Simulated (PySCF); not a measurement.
SZn (SMILES [S]=[Zn]), singlet, geometry from GFN2-xTB (such geometries of metal compounds can be far from the true shape).

Input for PySCF:
```python
from pyscf import gto, scf, dft, solvent

mol = gto.M(
    atom='''
Zn   -0.000000   -0.000000   -0.715183
S     0.000000    0.000000    1.340968
''',
    basis='6-31g*',
    charge=0,
    spin=0,
    verbose=4,
)

mf = dft.RKS(mol)
mf.xc = 'pbe'
mf = mf.PCM()
mf.with_solvent.method = 'IEF-PCM'
mf.with_solvent.eps = 8.93
mf.with_solvent.vdw_scale = 1.1
mf.kernel()
```

Question: What does this run give for the number of basis functions, HOMO energy, dipole moment, nuclear repulsion energy, total energy?

Answer: 
```
Item                               Value
-------------------------  -------------
number of basis functions             52
HOMO energy                     -4.77 eV
dipole moment                    11.14 D
nuclear repulsion energy     123.5342 Eh
total energy               -2176.8100 Eh
```
